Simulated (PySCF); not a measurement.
# Two-component Hartree-Fock for Po⁵³⁺ (polonium, charge +53)

Start: [Ar] 3d10 4s2 4p1; 4p1/2 filled at m_j = +1/2. Calculated with PySCF 2.14 in an uncontracted even-tempered set (16 s from 8.3 bohr⁻², ratio 2.8; 13 p from 11 bohr⁻², ratio 2.8; 8 d from 19 bohr⁻², ratio 2.8; 4 f from 44 bohr⁻², ratio 3): generalised Hartree-Fock with the X2C-1e Hamiltonian and a Gaussian nucleus; one run each with spin-orbit coupling (SO) switched off, then screened by Boettger's factors.

| spinor shell | electrons | ε, spin-free (eV) | ε, screened SO (eV) | weight of nominal j (screened SO) | rms radius, screened SO (bohr) |
| --- | --- | --- | --- | --- | --- |
| 1s1/2 | 2 | -96645.5 | -96598.5 | 1.000 | 0.0175 |
| 2s1/2 | 2 | -20012.7 | -19996.8 | 1.000 | 0.0705 |
| 2p1/2 | 2 | -17532.0 | -19323.1 | 1.000 | 0.0594 |
| 2p3/2 | 4 | -17532.0 | -16850.1 | 1.000 | 0.0680 |
| 3s1/2 | 2 | -7005.0 | -6998.9 | 1.000 | 0.178 |
| 3p1/2 | 2 | -6281.3 | -6705.0 | 1.000 | 0.169 |
| 3p3/2 | 4 | -6281.3 | -6114.4 | 1.000 | 0.185 |
| 3d3/2 | 4 | -5584.8 | -5656.8 | 1.000 | 0.160 |
| 3d5/2 | 6 | -5584.8 | -5531.3 | 1.000 | 0.164 |
| 4s1/2 | 2 | -3364.3 | -3362.4 | 1.000 | 0.369 |
| 4p1/2 | 1 | -3123.4 | -3261.5 | 1.000 | 0.355 |

```
   quantity     spin-free   screened SO
E (hartree)  -20005.95800  -20053.83744
        M_J           1/2           1/2
       ⟨J²⟩         1.118         0.751
       ⟨L²⟩         2.002         2.094
       ⟨S²⟩         0.751         0.842
```

Each row is a mean over spinors that exchange with the open shell spreads.

Breit and QED terms are absent; they matter most for the inner s and p1/2 levels.

Densities and radii are taken from the X2C orbitals without a picture-change correction, which distorts them close to the nucleus.

Without spin-orbit coupling the j labels of p, d and f shells carry no meaning; the spin-free column gives the mean over the occupied spinors of each nl shell, and its ⟨J²⟩ belongs to a mixture of degenerate components.
